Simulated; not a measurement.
Reactions of C$_{2}$H$_{6}$GeO$_{2}$, SMILES `O=C(O)[CH2][GeH3]`.

Gas-phase electronic energies from the program, PBE0-D4/def2-TZVP geometries. CCSD(T)/CBS adds triple-zeta CCSD(T) − MP2 to the extrapolated MP2 energy (def2 sets, frozen cores). This one scheme is used for every species, atoms too. Functionals use def2-TZVPP. Open shells (•) are unrestricted, without spin–orbit coupling. Spin–orbit coupling would lower the free atoms: a little for C, O; clearly for Ge. Bonds to Ge are less sure, by a few kJ/mol each and by 10 to 20 or more in all where they break to atoms, as the def2 sets lack core-valence functions. Scalar relativity is left out up to krypton. Each species was taken in one conformer, which may not be the lowest.

```tsv
reaction	CCSD(T)/CBS(def2) (kcal/mol)
`O=C(O)[CH2][GeH3]` → 2 C• + Ge• + 6 H• + 2 O•	984.3
`O=C(O)[CH2][GeH3]` + `CC(O)=S` → `CC(=S)[O][GeH3]` + `CC(=O)O`	?
`O=C(O)[CH2][GeH3]` + `O[SiH2][SiH3]` → `O=C(O)O[SiH2][SiH3]` + `[CH3][GeH3]`	-2.9
`O=C(O)[CH2][GeH3]` + CH₃OH → `COCC(=O)O` + GeH₄	18.3
`O=C(O)[CH2][GeH3]` → `O=[C]O`• + `[CH2][GeH3]`•	100.9
`O=C(O)[CH2][GeH3]` + CH₃NH₂ → `C[NH][GeH3]` + `CC(=O)O`	-2.1
`O=C(O)[CH2][GeH3]` + `CC=N` → `C/C=N/C(=O)O` + `[CH3][GeH3]`	?
`O=C(O)[CH2][GeH3]` + `F[SiH3]` → `F[SiH2][CH2][GeH3]` + `O=CO`	-5.9
`O=C(O)[CH2][GeH3]` + H₂ → `CC(=O)O` + GeH₄	?
`O=C(O)[CH2][GeH3]` → `[GeH2]` + `CC(=O)O`	38.0
```

(1) Fill in the missing values. (Estimate.)

Largest T1 diagnostic: 0.022, for `O=[C]O`•.

Results:

(1) Computed: `O=C(O)[CH2][GeH3]` + `CC(O)=S` → `CC(=S)[O][GeH3]` + `CC(=O)O`: -1.8 kcal/mol; `O=C(O)[CH2][GeH3]` + `CC=N` → `C/C=N/C(=O)O` + `[CH3][GeH3]`: -0.2 kcal/mol; `O=C(O)[CH2][GeH3]` + H₂ → `CC(=O)O` + GeH₄: -7.1 kcal/mol.

Wall times of runs on species here (2 to 12 atoms): PBE0-D4/def2-TZVPP single point (21 runs), 0.05 to 17 s each on 2 to 4 threads, plus one NVIDIA H100 GPU for one of the runs; PBE0-D4/def2-TZVP vibrational analysis (18 runs), 0.15 s to 4.2 min each on 2 to 4 threads. They ran on various AMD EPYC, Arm Neoverse and Intel Xeon processors (where recorded). Some hosts and some GPUs were shared, so the times are rough. The program was a development build.
